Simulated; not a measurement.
# Redistribution: C2H3ClO + CHF2I → C2H3IO + CHClF2

Species: C2H3ClO (acetyl chloride) `CC(=O)Cl`, singlet; CHF2I (difluoroiodomethane) `FC(F)I`, singlet; C2H3IO (acetyl iodide) `CC(=O)I`, singlet; CHClF2 (difluorochloromethane) `FC(F)Cl`, singlet. The partners trade Cl for I; both sit on C, so the bond types are kept.

Shapes, held fixed at every level: PBE0-D4/def2-TZVP. Programs: an electronic-structure code. The zero-point and thermal change to 298 K, harmonic and unscaled (PBE0-D4/def2-TZVP), is +0.4 kJ/mol.

Problem. Estimate ΔH(298 K) of this reaction.

Solution. The highest level, CCSD(T)/def2-TZVPP, gives ΔH(298 K) = -9.4 kJ/mol; the levels span -14.4 to -7.3. The column of differences is taken from that level and isn't an error. No measured value is set beside it here. For atoms past krypton def2 sets carry core potentials with scalar relativity. Outer-core shells of I are correlated, in sets that cover them unevenly.

| level | kind | ΔH(298 K) (kJ/mol) | less CCSD(T)/def2-TZVPP |
| --- | --- | --- | --- |
| HF/def2-TZVPP | Hartree–Fock | -7.3 | +2.1 |
| B3LYP-D4/def2-TZVPP | global hybrid | -7.9 | +1.5 |
| BHLYP-D4/def2-TZVPP | global hybrid | -8.1 | +1.3 |
| r2SCAN0-D4/def2-TZVPP | global hybrid | -8.8 | +0.6 |
| B2PLYP/def2-TZVPP | double hybrid | -9.2 | +0.2 |
| CCSD(T)/def2-SVP | coupled cluster or CI | -14.4 | -5.0 |
| CCSD/def2-SVP | coupled cluster or CI | -13.3 | -3.9 |
| CCSD(T)/def2-TZVPP | coupled cluster or CI | -9.4 | 0.0 |

Cost: 28 timed runs behind this (inputs of 5 to 7 atoms) took 0.95 to 68 s of wall time each (median 2.9 s), on 2 to 4 threads of Arm Neoverse V1 (where recorded). Of these: BHLYP-D4/def2-TZVPP single point (4 runs), 1.3 to 2.2 s each; PBE0-D4/def2-TZVP vibrational analysis (4 runs), 28 to 61 s each. The times give a sense of scale, and aren't a controlled comparison. Some hosts were shared, and the program was a development build.
